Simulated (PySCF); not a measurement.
Compound: C₃H₅BN₂.
Atom-mapped SMILES: `[BH3-:1][N+:2]#[C:3][CH2:4][C:5]#[N:6]` (hydrogens: H7, H8, H9 on B1; H10, H11 on C4)

Theory: PBE0-D3(BJ)/def2-SVP geometry optimisation, gas phase (PySCF).

Question: What internal coordinates does the optimisation give?

Answer: 
```csv
bond,length (Å),order
B1–N2,1.525,single
N2≡C3,1.150,triple
C3–C4,1.457,single
C4–C5,1.462,single
C5≡N6,1.155,triple
"B1–H7, B1–H8, B1–H9",1.223,single
"C4–H10, C4–H11",1.104,single
```

Bonds in one row agree within 0.01 Å and their mean is given. Orders are formal, as drawn. A selection of angles:
```csv
angle,degrees
N2–B1–H7,105.5
H7–B1–H8,113.2
B1–N2–C3,179.5
N2–C3–C4,178.3
C3–C4–C5,113.1
C3–C4–H10,108.9
C5–C4–H10,109.4
H10–C4–H11,107.0
C4–C5–N6,178.9
```

The 6 heavy atoms lie in one plane (0.000 Å rms). B1 (four-coordinate boron) is distorted tetrahedral (angles from 105.5° to 113.2°).

Point group: near Cs, missed by 0.11 Å at most; the miss may be what the optimiser left on a soft mode. Stationary, but not proved a minimum.

The run took 47 s on an Arm Neoverse N1 with one thread, shared host with 64 logical CPUs at a one-minute load of 61, and the process peaked at 0.44 GiB of memory. These figures are those of the optimisation.
